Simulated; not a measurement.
`CC(C)[O][Ga]([N](C)C)[N](C)C`, 30 atoms. The species carries charge 0 and has multiplicity 1. Correlated methods include outer-core shells of Ga, which these sets cover unevenly. Scalar relativity is left out up to krypton. Hardware: A = 11 threads of an AMD EPYC 7R13 on a shared host and a whole NVIDIA H100 80 GB; B = 11 threads of an AMD EPYC 7R13 on a shared host. Correlated methods freeze the cores.

Task: Give the basis size and wall time and peak host memory of each of these runs. RHF-CCSD(T)/def2-SVP energy [A]; RKS PBE0-D4/def2-SVP energy [B]; RKS ωB97M-V/def2-SVP energy [B]; RKS PBE0-D4/def2-TZVP relaxation (26 steps) [A]; RKS r2SCAN-D4/def2-TZVPP energy and forces [A]; RKS PBE0-D4/def2-QZVPP energy [A]; RKS ωB97M-V/def2-QZVPP energy [A]; RKS BLYP-D4/def2-TZVPP energy [A]; direct RPA on PBE orbitals/def2-TZVPP energy [A]; RKS r2SCANh-D4/def2-TZVPP energy [A]; RHF-CCSD(T)/def2-TZVPP energy [A]; RHF-MP2/def2-QZVPP energy [A]. (Estimate.)

Result: The calculation gave: Other jobs shared the machine, so times are rough.

```csv
level,job,functions,wall time,peak host memory (GiB)
RKS BLYP-D4/def2-TZVPP,energy [A],624,2 s,1.2
RKS r2SCANh-D4/def2-TZVPP,energy [A],624,2.5 s,1.8
RKS r2SCAN-D4/def2-TZVPP,energy and forces [A],624,2.7 s,1.3
RKS PBE0-D4/def2-SVP,energy [B],267,3.3 s,1.9
RKS PBE0-D4/def2-QZVPP,energy [A],1229,4.2 s,1.9
direct RPA on PBE orbitals/def2-TZVPP,energy [A],624,5 s,4
RHF-CCSD(T)/def2-SVP,energy [A],267,6.5 s,1.8
RKS ωB97M-V/def2-QZVPP,energy [A],1229,6.5 s,2.1
RKS ωB97M-V/def2-SVP,energy [B],267,8 s,2.3
RHF-MP2/def2-QZVPP,energy [A],1229,9.5 s,2.2
RKS PBE0-D4/def2-TZVP,relaxation (26 steps) [A],472,34 s,1.4
RHF-CCSD(T)/def2-TZVPP,energy [A],624,97 s,3.7
```
